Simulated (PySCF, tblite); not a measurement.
Isomers of C5H8F2SSi, one GFN2-xTB conformer each. Single-point energies are computed at PBE0/pcSseg-1 (PySCF, gas phase, no added dispersion term), electronic only.

Problem. Rank them by PBE0/pcSseg-1 energy, lowest first (kcal/mol).
A. `[CH3:1][S:2][SiH2:3][C:4]1=[CH:5][C@@H:6]([F:7])[C@@H:8]1[F:9]` with C1–S2–Si3–C4 179°, S2–Si3–C4–C5 -6°
B. `[F:1][CH:2]([F:3])[C@H:4]1[CH2:5][C:6](=[S:7])[CH2:8][SiH2:9]1` with F1–C2–C4–C5 -66°, C2–C4–C5–C6 156°, C4–C5–C6–S7 129°, C5–C6–C8–Si9 37°, C6–C8–Si9–C4 -14°
C. `[F:1][SiH:2]([F:3])[C@@H:4]1[CH2:5][CH2:6][C:7](=[S:8])[CH2:9]1` with F1–Si2–C4–C5 -172°, Si2–C4–C5–C6 -164°, C4–C5–C6–C7 32°, C5–C6–C7–S8 168°, C6–C7–C9–C4 -12°

Solution. C (0.0), B (76.8), A (97.4).

As drawn, the lowest has an Si–F bond and a C=S bond, which the highest lacks; the highest has a four-membered ring and a C=C bond outside aromatic rings, which the lowest lacks. GFN2-xTB itself gives, in the same order: 0.0, 82.7, 97.3. Both levels put the same isomer lowest; measured from each level's own lowest isomer, the values differ by up to 5.9 kcal/mol (FC(F)[C@H]1CC(=S)C[SiH2]1: 82.7 against 76.8).

Problem. Which frontier levels, dipoles and rotational constants go with these structures?

Solution. 
```
                       SMILES  HOMO (eV, PBE0/pcSseg-1)  LUMO (eV)  dipole (D)       A, B, C (MHz)
    F[SiH](F)[C@@H]1CCC(=S)C1                     -6.47      -2.22        1.79  2894, 528.4, 461.8
    FC(F)[C@H]1CC(=S)C[SiH2]1                     -6.42      -2.11        0.91  2361, 652.2, 583.9
CS[SiH2]C1=C[C@@H](F)[C@@H]1F                     -7.01      -1.16        2.19  2626, 515.5, 448.3
```

Problem. What happens when harmonic zero-point energies from GFN2-xTB frequencies are added?

Solution. 
| SMILES | ZPE (kcal/mol) | electronic (kcal/mol) | with ZPE (kcal/mol) |
| --- | --- | --- | --- |
| F[SiH](F)[C@@H]1CCC(=S)C1 | 75.9 | 0.0 | 0.0 |
| FC(F)[C@H]1CC(=S)C[SiH2]1 | 73.4 | 76.8 | 74.3 |
| CS[SiH2]C1=C[C@@H](F)[C@@H]1F | 71.9 | 97.4 | 93.4 |

The zero-point energies span 4.0 kcal/mol. The order is unchanged.

Wall time of the runs with 17 atoms in the input: PBE0/pcSseg-1 NMR shielding in PySCF (3 runs), 47 to 57 s each. They ran on one thread of Arm Neoverse V2 or Intel Xeon. The times give a sense of scale. The hosts were shared with other jobs, which can slow a run.
